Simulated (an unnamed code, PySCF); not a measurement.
The unnamed-code input:
Unnamed-code input:
```yaml
crystal:
  periodic: [false, false, false]
  atoms:
    - {symbol: Si, position_ang: [-0.00000000, -0.00000000, -1.52906762]}
    - {symbol: Br, position_ang: [0.00000000, 0.00000000, 0.61162705]}
basis:
  gaussian:
    orbitals: aug-cc-pVDZ
hamiltonian:
  xc: r2scan
total_charge: 1
accuracy: high
```

Convert this to an input for PySCF.

This is not unique; one that fits is 
```python
from pyscf import gto, scf, dft

mol = gto.Mole()
mol.atom = '''
    Si   -0.000000   -0.000000   -1.529068
    Br    0.000000    0.000000    0.611627
'''
mol.basis = 'aug-cc-pvdz'
mol.charge = 1
mol.spin = 0
mol.verbose = 3
mol.build()

mf = dft.RKS(mol)
mf.xc = 'r2scan'
mf.grids.atom_grid = (99, 590)
mf.grids.prune = None
mf.kernel()
```

Both were run: the unnamed code gave -2863.274214 Eh and PySCF -2863.274183 Eh, 0.031 mEh apart.
